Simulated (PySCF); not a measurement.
All values below come from B3LYP-D3(BJ)/def2-TZVP // PBE0-D4/def2-TZVP in PySCF. Gas-phase values, no solvent. B3LYP has the VWN-RPA correlation part, as in Gaussian. Excitations are Tamm–Dancoff values on a coarser integration grid. The basis has no diffuse functions, so Rydberg states are missing or too high.

Reference species (SMILES): `F/C=C/Cl` (neutral, multiplicity 1).

```
Item                   Value
-------------------  -------
dipole moment         0.16 D
S1 excitation (TDA)  6.33 eV
T1 excitation (TDA)  4.16 eV
S1–T1 gap (TDA)      2.17 eV
```

Changed species: `FC(=C)Cl`.

Q: Give the shifts of the dipole moment, S1 excitation (TDA), T1 excitation (TDA) and S1–T1 gap (TDA).

A: the dipole moment rises by 1.06 D, to 1.22 D; the S1 excitation (TDA) increases by 0.35 eV, to 6.68 eV; the T1 excitation (TDA) rises by 0.22 eV, to 4.38 eV; the S1–T1 gap (TDA) rises by 0.13 eV, to 2.30 eV.
